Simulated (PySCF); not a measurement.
(Et2Ga-mu-SeMe)2, C₁₀H₂₆Ga₂Se₂.
Bonds: Ga1–C2, Ga1–C4, Ga1–Se6, Ga1–Se13, C2–C3, C4–C5, Se6–C7, Se6–Ga8, Ga8–C9, Ga8–C11, Ga8–Se13, C9–C10, C11–C12, Se13–C14. Hydrogens: H15, H16 on C2; H17, H18, H19 on C3; H20, H21 on C4; H22, H23, H24 on C5; H25, H26, H27 on C7; H28, H29 on C9; H30, H31, H32 on C10; H33, H34 on C11; H35, H36, H37 on C12; H38, H39, H40 on C14.

Computed, not measured: PBE0-D3(BJ)/def2-SVP geometry optimisation, gas phase in PySCF 2.14.0.

Problem. List the bond lengths, angles and torsions at this level.

Solution. 
```csv
bond,length (Å)
Ga1–C2 and 3 like bonds,1.987
Ga1–Se6 and 3 like bonds,2.534
C2–C3 and 3 like bonds,1.526
C2–H15 and 7 like bonds,1.103
C3–H17 and 11 like bonds,1.103
"Se6–C7, Se13–C14",1.957
C7–H25 and 5 like bonds,1.097
```

Bonds in one row agree within 0.01 Å and their mean is given. A selection of angles:
```csv
angle,degrees
C2–Ga1–C4,125.4
C2–Ga1–Se6,106.7
C4–Ga1–Se13,110.2
Se6–Ga1–Se13,96.5
Ga1–C2–C3,115.7
Ga1–C4–C5,111.4
Ga1–Se6–C7,98.1
Ga1–Se6–Ga8,81.4
Ga1–Se13–C14,102.3
```

Dihedral angles: C4–Ga1–C2–C3 -120° (anticlinal); C2–Ga1–C4–C5 58° (synclinal); C2–Ga1–Se6–C7 -168° (antiperiplanar); C2–Ga1–Se13–Ga8 -94° (anticlinal); Ga1–Se6–Ga8–C9 129° (anticlinal); Se6–Ga8–C9–C10 70° (synclinal); Se6–Ga8–C11–C12 107° (anticlinal); Se6–Ga8–Se13–Ga1 -16° (synperiplanar).

All 4 Ga–Se bonds measure 2.532 to 2.536 Å. All 4 C–Ga bonds measure 1.985 to 1.989 Å. Of the pairs four or more bonds apart, H21···H39 is among the closest relative to their van der Waals radii: 2.24 Å, 93 % of the sum of Bondi's values. Se6 (selenium bonded to C and 2 Ga) is pyramidal (angles 98.2°, 98.1° and 81.4°, sum 277.8°, 1.23 Å off the plane of its three neighbours). Ga1 (gallium bonded to 2 C and 2 Se) has angles from 96.5° to 125.4°. All 4 C–C bonds measure 1.524 to 1.527 Å.

Point group: C1 (no symmetry element, even within 0.4 Å). No frequency check. One conformer, not necessarily the lowest.

Run time: the PBE0-D3(BJ)/def2-SVP geometry optimisation behind this (40 atoms in its input) took 17 min on 2 threads of AMD EPYC 9R45, with a peak memory of 4.4 GiB. The host was shared with other jobs, which can slow a run.
